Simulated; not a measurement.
Reactions of `[NH2][AlH][SiH]([SiH3])Cl`.

Computed with an electronic-structure code on PBE0-D4/def2-TZVP structures; ΔE is electronic, products minus reactants. CBS: MP2 limit from def2 TZ/QZ plus the TZ coupled-cluster correction, frozen cores. This one scheme is used for every species. One conformer a species, not always the lowest.

```csv
reaction,MP2/CBS(def2) (eV),CCSD/CBS(def2) (eV),HF/CBS(def2) (eV)
`[NH2][AlH][SiH]([SiH3])Cl` + CH₃OH → `CO[SiH]([SiH3])Cl` + `[NH2][AlH2]`,-1.04,-0.98,-1.19
`[NH2][AlH][SiH]([SiH3])Cl` + `CNC` → `CN(C)[SiH]([SiH3])Cl` + `[NH2][AlH2]`,-0.69,-0.57,-0.60
`[NH2][AlH][SiH]([SiH3])Cl` + H–F → `[NH2][AlH][SiH](F)[SiH3]` + HCl,-0.10,-0.21,-0.38
`[NH2][AlH][SiH]([SiH3])Cl` + H₂ → `[NH2][AlH2]` + `[SiH3][SiH2]Cl`,-0.07,-0.14,-0.45
`[NH2][AlH][SiH]([SiH3])Cl` + `BO` → `BO[SiH]([SiH3])Cl` + `[NH2][AlH2]`,-0.87,-0.84,-1.10
```

Q: Give the CCSD(T)/CBS values in the same order. (Best estimate.)

A: Computed: -0.95, -0.58, -0.18, -0.07, -0.80 eV.

Largest T1 diagnostic: 0.014, for `BO`.

Wall-clock times of runs on species here: PBE0-D4/def2-TZVP vibrational analysis (10 runs), 0.15 s to 9.1 min each. They ran on 2 to 8 threads of Arm Neoverse V2 (where recorded). Some shared hosts; development build.
